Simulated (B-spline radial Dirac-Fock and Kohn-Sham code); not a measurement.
Model: multi-electron Dirac-Fock with separately optimised hole states, Breit and Lamb-shift corrections added in first order. Program: a B-spline atomic structure program. Electron correlation is not included.

Q: An atom or ion in its tabulated ground configuration has these computed binding energies (the last is its least bound level). Which is it?

```
level  binding energy (eV)
   2s              31537.8
2p1/2              30639.0
2p3/2              25123.7
3p3/2               9687.9
3d3/2               9110.2
3d5/2               8843.1
   4s               5690.9
```

A: Es⁷⁰⁺: Z = 99 with 29 electrons, [Ar] 3d10 4s1.

Q: An atom or ion in its tabulated ground configuration has these computed binding energies (the last is its least bound level). Which is it?

```tsv
level	binding energy (eV)
2s	39062.3
2p1/2	38105.7
2p3/2	30540.8
3s	14914.0
3p1/2	14510.7
3p3/2	12525.3
3d	11816.4
```

A: Db⁸³⁺: Z = 105 with 22 electrons, [Ar] 3d4.

Q: Identify the element and charge state from the binding energies below (tabulated ground configuration; the least bound level is included).

```csv
level,binding energy (eV)
L2,15697.7
L3,13531.9
M3,3555.2
M5,2970.3
N3,1118.3
N5,884.5
O1,564.5
```

A: Pb²⁰⁺: Z = 82 with 62 electrons, [Kr] 4d10 4f14 5s2.

Q: An atom or ion in its tabulated ground configuration has these computed binding energies (the last is its least bound level). Which is it?

| level | binding energy (eV) |
| --- | --- |
| K | 34646.3 |
| L2 | 5189.2 |
| L3 | 4868.7 |
| M2 | 1086.0 |
| M4 | 769.9 |
| N3 | 235.0 |
| O1 | 89.61 |

A: Xe⁶⁺: Z = 54 with 48 electrons, [Kr] 4d10 5s2. The hydrogen-like estimate √(E/Ry) = 50.5 for the K level lies 3.5 below Z (screening lowers it, relativity raises it); the outermost level, at 89.61 eV, fixes the charge.
